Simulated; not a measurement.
The astatine ion At+, configuration [Hg] 6p4.

All-electron calculation, scalar-relativistic Kohn-Sham, r2SCAN, spin-polarised, spherical densities, finite nucleus; open shells are filled with parallel spins first (spin-orbit coupling, left out, can overturn this in heavy ions); meta-GGA in the generalised Kohn-Sham scheme; Fermi nuclear charge, rms radius 5.5391 fm. Program: a radial shooting solver on a logarithmic mesh with Libxc functionals.

Energy parts (hartree):
| part | energy |
|---|---|
| total | -22862.3008 |
| kinetic | 26102.3768 |
| electron-nucleus | -57243.9612 |
| Hartree | 8690.7143 |
| exchange-correlation | -411.4308 |

Orbitals (lengths in bohr, moments of r in powers of bohr; <r^-3> diverges for s and p1/2; r(max) is where P^2 peaks):
orbital  occ.  eigenvalue (hartree)  <r^-3>    r(max)
1s up       1             -3527.239       -  0.009300
1s down     1             -3527.236       -  0.009300
2s up       1             -640.9263       -   0.05431
2s down     1             -640.9261       -   0.05431
2p up       3             -545.2229   34190   0.04555
2p down     3             -545.2217   34190   0.04555
3s up       1             -157.1015       -    0.1532
3s down     1             -157.1008       -    0.1532
3p up       3             -129.8388    8061    0.1540
3p down     3             -129.8377    8061    0.1540
3d up       5             -103.2048   952.0    0.1258
3d down     5             -103.2038   952.0    0.1258
4s up       1             -37.53590       -    0.3434
4s down     1             -37.53386       -    0.3434
4p up       3             -28.57116    2020    0.3633
4p down     3             -28.56911    2020    0.3633
4d up       5             -18.52581   213.6    0.3683
4d down     5             -18.52345   213.6    0.3683
4f up       7              -7.55670   44.91    0.3284
4f down     7              -7.55399   44.92    0.3284
5s up       1              -7.30792       -    0.7371
5s down     1              -7.30170       -    0.7373
5p up       3              -4.72578   405.4    0.8195
5p down     3              -4.72188   404.8    0.8199
5d up       5              -1.82483   30.85    0.9635
5d down     5              -1.81654   31.08    0.9632
6s up       1              -1.07196       -     1.720
6s down     1              -1.00914       -     1.702
6p up       3              -0.56941   45.84     2.123
6p down     1              -0.49970   45.77     2.117

The highest occupied level is 6p down at -13.598 eV. The spin density at the nucleus is -19.07 e/bohr^3 (1s -1.49, 2s 0.69, 3s 0.96, 4s 0.89, 5s 4.10, 6s -24.23). The density falls to 0.001 e/bohr^3 at r = 4.30 bohr. For comparison, the ionisation energy in NIST's Atomic Spectra Database is 17.88 eV (semi-empirical). In exact Kohn-Sham theory the highest level is minus the ionisation energy, but local and semilocal functionals leave it too shallow, through self-interaction and a potential that decays too fast; potentials with the right tail come closer. The electron density at the nucleus is 3.805e+06 e/bohr^3 (large components only). Summed over all electrons, <r^2> = 63.68 bohr^2, which gives a Langevin (diamagnetic) susceptibility term of -50.4 x 10^-6 cm^3/mol.

Timing: the calculation behind this took 0.26 s of wall time on one thread (processor not recorded).
